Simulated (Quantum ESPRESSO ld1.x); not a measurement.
The run below uses ld1.x (Quantum ESPRESSO 7.5).

```
 &input
    zed=84.0,
    iswitch=1,
    rel=2,
    dft='BLYP',
    config='[Ne] 3s2 3p4 4s0 3d0',
    rel_dist='average',
    verbosity='high',
    lsmall=.true.,
    prefix='ld1',
    max_out_wfc=37,
    file_charge='ld1.rho',
 /
```

It prints, in part:

```
     Program LD1 v.7.5 starts

     --------------------------- All-electron run ----------------------------

     dirac relativistic calculation

     atomic number is 84.00
     dft =BLYP   lsd =0 sic =0 latt =0  beta=0.20 tr2=1.0E-14
     Exchange-correlation= BLYP
                           (   1   3   1   3   0   0   0)
     mesh =2131 r(mesh) = 100.40211 a.u. xmin = -8.00 dx = 0.00800
     1 Ry =  13.60569312 eV, c = 137.03599908

     n l j   nl                  e(Ry)          e(Ha)          e(eV)
     Spin orbit split results
     1 0 0.5 1S 1( 2.00)   -7272.916247952   -3636.458123976 -98953.0665789
     2 0 0.5 2S 1( 2.00)   -1646.757417609    -823.378708805 -22405.2760720
     2 1 0.5 2P 1( 2.00)   -1603.594748664    -801.797374332 -21818.0180440
     2 1 1.5 2P 1( 4.00)   -1419.246642182    -709.623321091 -19309.8342794
     3 0 0.5 3S 1( 2.00)    -656.081075446    -328.040537723  -8926.4377763
     3 1 0.5 3P 1( 1.33)    -640.053271002    -320.026635501  -8708.3683876
     3 1 1.5 3P 1( 2.67)    -590.972539153    -295.486269576  -8040.5910118
     4 0 0.5 4S 1( 0.00)    -347.719583498    -173.859791749  -4730.9659459
     3 2 1.5 3D 1( 0.00)    -570.335466748    -285.167733374  -7759.8093377
     3 2 2.5 3D 1( 0.00)    -559.158368935    -279.579184468  -7607.7371749
     Averaged results
     1 0     1S 1( 2.00)   -7272.916247952   -3636.458123976 -98953.0665789
     2 0     2S 1( 2.00)   -1646.757417609    -823.378708805 -22405.2760720
     2 1     2P 1( 6.00)   -1480.696011009    -740.348005505 -20145.8955342
     3 0     3S 1( 2.00)    -656.081075446    -328.040537723  -8926.4377763
     3 1     3P 1( 4.00)    -607.332783102    -303.666391551  -8263.1834704
     4 0     4S 1( 0.00)    -347.719583498    -173.859791749  -4730.9659459
     3 2     3D 1( 0.00)    -563.629208060    -281.814604030  -7668.5660400

     final scf error:  1.3E-15 reached in  24 iterations

     Etot =  -33408.618290 Ry,  -16704.309145 Ha, -454547.408121 eV

     Ekin =   40811.270756 Ry,   20405.635378 Ha,  555265.625860 eV
     Encl =  -76880.089057 Ry,  -38440.044528 Ha,-1046006.898972 eV
     Eh   =    3060.536117 Ry,    1530.268058 Ha,   41640.715197 eV
     Exc  =    -400.336106 Ry,    -200.168053 Ha,   -5446.850206 eV

     normalization and overlap integrals

     s(1S/1S) =  1.000000  <r> =   0.0155  <r2> =    0.0003  r(max) =   0.0094
     LC norm =  0.89650417 + SC norm =  0.10349583 =  1.00000000
     s(2S/2S) =  1.000000  <r> =   0.0640  <r2> =    0.0049  r(max) =   0.0549
     LC norm =  0.97559924 + SC norm =  0.02440076 =  1.00000000
     s(2P/2P) =  1.000000  <r> =   0.0524  <r2> =    0.0034  r(max) =   0.0408
     LC norm =  0.97562409 + SC norm =  0.02437591 =  1.00000000
     s(2P/2P) =  1.000000  <r> =   0.0613  <r2> =    0.0046  r(max) =   0.0479
     LC norm =  0.97858420 + SC norm =  0.02141580 =  1.00000000
     s(3S/3S) =  1.000000  <r> =   0.1568  <r2> =    0.0282  r(max) =   0.1491
     LC norm =  0.99050057 + SC norm =  0.00949943 =  1.00000000
     s(3P/3P) =  1.000000  <r> =   0.1466  <r2> =    0.0251  r(max) =   0.1388
     LC norm =  0.99059178 + SC norm =  0.00940822 =  1.00000000
     s(3P/3P) =  1.000000  <r> =   0.1601  <r2> =    0.0297  r(max) =   0.1516
     LC norm =  0.99137860 + SC norm =  0.00862140 =  1.00000000
     s(4S/4S) =  1.000000  <r> =   0.2971  <r2> =    0.0998  r(max) =   0.2991
     LC norm =  0.99519113 + SC norm =  0.00480887 =  1.00000000
     s(3D/3D) =  1.000000  <r> =   0.1365  <r2> =    0.0215  r(max) =   0.1164
     LC norm =  0.99161563 + SC norm =  0.00838437 =  1.00000000
     s(3D/3D) =  1.000000  <r> =   0.1406  <r2> =    0.0228  r(max) =   0.1192
     LC norm =  0.99181593 + SC norm =  0.00818407 =  1.00000000

     LC charge = 15.55525826 + SC charge =  0.44474174 = 16.00000000

     ------------------------ End of All-electron run ------------------------
```

Run on one thread of a shared host, so times are rough (Intel(R) Xeon(R) Processor @ 2.60GHz): 0.5 s of CPU time, 1.3 s wall, 24 iterations on 2131 mesh points.
